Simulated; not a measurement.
Values are calculated unless marked as measured or tabulated.
Np XXX, 64 electrons, occupied as [Kr] 4d10 4f14 5s2 5p2 (the NIST ground configuration). Level of theory: scalar-relativistic Kohn-Sham, PBE, spin-polarised, spherical densities, finite nucleus; open shells are filled with parallel spins first (spin-orbit coupling, left out, can overturn this in heavy ions); Fermi nuclear charge, rms radius 5.7436 fm (a radial shooting solver on a logarithmic mesh with Libxc functionals).

Normalised radial functions P(r) = r R(r), r in bohr:

r,4f up,5p up
0.0006167,0.0000,0.0030
0.0007009,0.0000,0.0037
0.000803,0.0000,0.0046
0.0009127,0.0000,0.0056
0.001046,0.0000,0.0070
0.001188,0.0000,0.0085
0.001362,0.0000,0.0106
0.001547,0.0000,0.0130
0.001773,0.0000,0.0161
0.002015,0.0000,0.0197
0.002309,0.0000,0.0244
0.002624,0.0000,0.0298
0.003006,0.0000,0.0368
0.003417,0.0000,0.0449
0.003914,0.0000,0.0553
0.004449,0.0000,0.0671
0.005097,0.0000,0.0821
0.005793,0.0001,0.0990
0.006637,0.0001,0.1202
0.007543,0.0001,0.1437
0.008642,0.0002,0.1726
0.009822,0.0004,0.2036
0.01125,0.0006,0.2405
0.01279,0.0010,0.2786
0.01465,0.0016,0.3216
0.01665,0.0026,0.3628
0.01908,0.0041,0.4050
0.02169,0.0064,0.4396
0.02484,0.0102,0.4664
0.02824,0.0156,0.4766
0.03235,0.0244,0.4648
0.03677,0.0367,0.4261
0.04212,0.0559,0.3496
0.04788,0.0822,0.2412
0.05485,0.1220,0.0884
0.06234,0.1740,-0.0837
0.07142,0.2493,-0.2804
0.08118,0.3429,-0.4552
0.093,0.4704,-0.5972
0.1057,0.6185,-0.6563
0.1211,0.8048,-0.6086
0.1376,1.0020,-0.4449
0.1577,1.2235,-0.1539
0.1792,1.4273,0.1916
0.2053,1.6169,0.5615
0.2334,1.7475,0.8272
0.2674,1.8131,0.9328
0.3039,1.7919,0.8125
0.3482,1.6781,0.4493
0.3957,1.4948,-0.0567
0.4533,1.2416,-0.6526
0.5152,0.9767,-1.1402
0.5903,0.6996,-1.4605
0.6709,0.4694,-1.5186
0.7686,0.2765,-1.3399
0.8736,0.1499,-1.0278
1.001,0.0681,-0.6623
1.138,0.0279,-0.3741
1.303,0.0090,-0.1694
1.481,0.0025,-0.0663
1.697,0.0005,-0.0194
1.929,0.0001,-0.0048
2.21,0.0000,-0.0008

4f up: eigenvalue -1161.5 eV, 0 radial nodes, <r> = 0.336 bohr, 90 % of the charge inside 0.515 bohr. 5p up: eigenvalue -905.13 eV, 3 radial nodes at r = 0.0587, 0.167, 0.391 bohr, <r> = 0.658 bohr, 90 % of the charge inside 0.919 bohr.

Cost: the run behind this took 0.22 s (wall time) on one thread (processor not recorded).
